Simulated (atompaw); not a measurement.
# Plane-wave convergence, PAW (atompaw) potential for Ho (Z = 67)

atompaw 4.2.0.5 input, output lines left out:

```
Ho 67
GGA-PBE scalarrelativistic loggrid 2001 logderivrange -6 5 276
6 6 5 4 0 0
6 0 1.5
6 1 0.5
5 2 1
4 3 10
0 0 0
c
c
c
c
v
v
c
c
c
v
v
c
c
v
c
2
3.00 3.00 2.60 1.95
n
n
y
0.6
n
custom polynom2 7 10 vanderbiltortho sinc
3 1 ultrasoft
1.75
3.00
2.35
3.00
2.75
2.75
```

The pseudo-atom Hamiltonian at the reference potential is diagonalised in spherical Bessel functions j_l(qr) that vanish at 20 bohr, with q² up to the cutoff. All-electron valence levels (Ry): 5s -4.0508, 6s -0.3489, 5p -2.1927, 6p -0.1214, 5d -0.2017.

Question: How do the lowest levels (Ry) of each channel move with the cutoff, and are there ghosts?

Answer:

```json
{"cutoff (Ry)": "8", "s #1": "-3.9706", "s #2": "-0.3488", "p #1": "-2.1763", "p #2": "-0.1210", "d #1": "-0.1708", "d #2": "0.0348", "f #1": "0.0824", "f #2": "0.1951", "Σ f·Δε (mRy)": "290.3"}
{"cutoff (Ry)": "12", "s #1": "-4.0443", "s #2": "-0.3488", "p #1": "-2.1832", "p #2": "-0.1213", "d #1": "-0.1938", "d #2": "0.0333", "f #1": "0.0824", "f #2": "0.1951", "Σ f·Δε (mRy)": "78.4"}
{"cutoff (Ry)": "18", "s #1": "-4.0506", "s #2": "-0.3489", "p #1": "-2.1912", "p #2": "-0.1214", "d #1": "-0.1983", "d #2": "0.0330", "f #1": "0.0824", "f #2": "0.1951", "Σ f·Δε (mRy)": "12.9"}
{"cutoff (Ry)": "30", "s #1": "-4.0508", "s #2": "-0.3489", "p #1": "-2.1925", "p #2": "-0.1214", "d #1": "-0.2009", "d #2": "0.0328", "f #1": "0.0824", "f #2": "0.1951", "Σ f·Δε (mRy)": "2.2"}
{"cutoff (Ry)": "40", "s #1": "-4.0508", "s #2": "-0.3489", "p #1": "-2.1926", "p #2": "-0.1214", "d #1": "-0.2014", "d #2": "0.0328", "f #1": "0.0824", "f #2": "0.1951", "Σ f·Δε (mRy)": "0.8"}
{"cutoff (Ry)": "50", "s #1": "-4.0508", "s #2": "-0.3489", "p #1": "-2.1927", "p #2": "-0.1214", "d #1": "-0.2015", "d #2": "0.0328", "f #1": "0.0824", "f #2": "0.1951", "Σ f·Δε (mRy)": "0.4"}
{"cutoff (Ry)": "400", "s #1": "-4.0508", "s #2": "-0.3489", "p #1": "-2.1927", "p #2": "-0.1214", "d #1": "-0.2017", "d #2": "0.0328", "f #1": "0.0824", "f #2": "0.1951", "Σ f·Δε (mRy)": "0.0"}
```

Result: no extra level below or beside the all-electron valence levels (s, p, d, f tested); 10 mRy is reached at 21 Ry and 1 mRy at 40 Ry.

Run time: the atompaw run behind this needed 53 s of wall time on one thread (processor not recorded).
